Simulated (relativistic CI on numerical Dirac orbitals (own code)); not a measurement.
# One change at a time: Og¹⁰³⁺

Base calculation: Dirac-Coulomb-Breit CI, KLI orbitals optimised for each configuration, QED by a radiative potential, unscaled Slater integrals.

CI space (outside the closed core [Ne]): 3s2.3p3, 3s2.3p2.3d, 3s.3p4, 3s2.3p.3d2, 3p5, 3s.3p3.3d, 3p3.3d2, 3s.3p2.3d2, 3p4.3d, 3s2.3p.3d.4s, 3s2.3p2.4s, 3s2.3p.3d.4p, 3s2.3p2.4p, 3s.3p2.3d.4s, 3s2.3p2.4d, 3s2.3p2.4f. Levels of other configurations are missing.

Variants: (1) valence Slater integrals scaled by 0.9; (2) configuration mixing switched off. Shifts of the energy above 3s2.3p3 2P°_3/2, in eV, for the lowest level and the first level of each name with at least 55 % of one term (blank where a level changes its place among those of its configuration and J or its character, or is not in the variant):

```json
{"Level": "3s2.3p3 2P°_3/2", "Base": "0.00", "Δ(1)": "0.00", "Δ(2)": "0.00"}
{"Level": "3s2.3p3 4S°_3/2", "Base": "4047.97", "Δ(1)": "+2.76", "Δ(2)": "+0.49"}
{"Level": "3s2.3p3 2D°_5/2", "Base": "4063.68", "Δ(1)": "+0.96", "Δ(2)": "+1.37"}
{"Level": "3s2.3p3 2P°_1/2", "Base": "4094.77", "Δ(1)": "-1.60", "Δ(2)": "+2.93"}
{"Level": "3s.3p4 4P_5/2", "Base": "4386.66", "Δ(1)": "+5.78", "Δ(2)": "+7.74"}
{"Level": "3s2.3p2.3d 4D_1/2", "Base": "4465.82", "Δ(1)": "+4.27", "Δ(2)": "-2.30"}
{"Level": "3s2.3p2.3d 2G_7/2", "Base": "4474.34", "Δ(1)": "+2.91", "Δ(2)": "-1.54"}
{"Level": "3s2.3p2.3d 2G_9/2", "Base": "5166.08", "Δ(1)": "+1.73", "Δ(2)": "-1.24"}
{"Level": "3s2.3p2.3d 2F_7/2", "Base": "5212.85", "Δ(1)": "-2.72", "Δ(2)": "-0.43"}
{"Level": "3s2.3p.3d2 2H°_9/2", "Base": "5615.66", "Δ(1)": "+2.03", "Δ(2)": "-4.06"}
```

At this charge energies of transitions that change n are usually good to better than 1 %, and those within a shell (Δn = 0) to a few per cent.

Ionisation energy from the two ground configurations alone: base 18183.9 eV.

LS names give the leading component of a level, which can be under half, so a name can repeat, a term be missing and a line seem to break the LS rules.

Timing: 3 timed runs behind this took 0.51 to 0.56 s of wall time each, on one thread (processor not recorded).
